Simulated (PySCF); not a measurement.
**NMR parameters of Hf(C5H4COOH)Cl3**

Hf(C5H4COOH)Cl3, C6H5Cl3HfO2, point group C1.

Bonds: Hf1-C2, Hf1-C6, Hf1-C7, Hf1-C8, Hf1-C9, Hf1-Cl15, Hf1-Cl16, Hf1-Cl17, C2-C3, C2-C6, C2-C9, C3-O4, C3-O5, C6-C7, C7-C8, C8-C9. O5 carries H10; C6 carries H11; C7 carries H12; C8 carries H13; C9 carries H14.

GIAO calculations in PySCF 2.14 on the PBE0-D3(BJ)/def2-SVP structure: isolated species, scalar relativity only through the core potential, equivalent atoms averaged; basis pcSseg-1 (def2-TZVP on Hf).

**Question.** Give the isotropic shieldings (ppm) with B3LYP, PBE0.

**Answer.** 
```tsv
atoms	environment	B3LYP	PBE0
Cl15/Cl16/Cl17	chlorine bonded to Hf	521	547
O4	oxygen bonded to C	-94.6	-91.6
O5	oxygen bonded to C, H	125.1	128.8
C3	carbon bonded to C, 2 O	14.2	20.2
C6/C9	carbon bonded to 2 C, Hf, H	54.9	60.9
C7/C8	carbon bonded to 2 C, Hf, H	56.8	62.7
C2	carbon bonded to 3 C, Hf	57.2	63.6
H11/H14	hydrogen on a carbon bonded to 2 C, Hf	24.19	23.96
H12/H13	hydrogen on a carbon bonded to 2 C, Hf	24.83	24.60
H10	hydrogen on an oxygen bonded to C	25.45	25.24
HOMO–LUMO gap (eV)	–	5.58	6.01
```

**Question.** And the chemical shifts, against references computed in the same way?

**Answer.** 
```tsv
atoms	nucleus, reference	B3LYP	PBE0
Cl15/Cl16/Cl17	35Cl, HCl	409	396
O4	17O, H2O	428.7	426.2
O5	17O, H2O	208.9	205.8
C3	13C, TMS	165.1	164.2
C6/C9	13C, TMS	124.3	123.5
C7/C8	13C, TMS	122.4	121.7
C2	13C, TMS	122.1	120.9
H11/H14	1H, TMS	7.19	7.30
H12/H13	1H, TMS	6.55	6.67
H10	1H, TMS	5.93	6.03
```

**Question.** Which part of the shielding of Cl15/Cl16/Cl17 depends on the functional?

**Answer.** Diamagnetic: B3LYP 1150, PBE0 1149 ppm; paramagnetic: B3LYP -628, PBE0 -602 ppm. The diamagnetic part, set mainly by inner electrons, hardly moves; the paramagnetic part goes with low-lying magnetically allowed excitations and carries the spread.

Hf is described by an effective core potential, so it has no shielding of its own here; spin–orbit effects on the atoms bonded to it, which can be large, are absent, and the values of these neighbours are rough. The averaged Cl atoms aren't alike in the static structure (σ from 502 to 537 ppm); the average presumes fast exchange among these sites. Unscaled 17O shifts of doubly bonded oxygen tend to come out too high, by tens of ppm or more. Experimental scales use liquid or dissolved standards, which lie at an offset from isolated H2O (liquid H2O: subtract about 36 ppm).

Wall times with 17 atoms in the input: B3LYP/pcSseg-1 Hf:def2-TZVP NMR shielding, 3.2 min; PBE0/pcSseg-1 Hf:def2-TZVP NMR shielding, 4.8 min. They ran on one thread of Intel Xeon at 2.5 GHz. This isn't a like-for-like benchmark. The hosts were shared, so the times are rough.
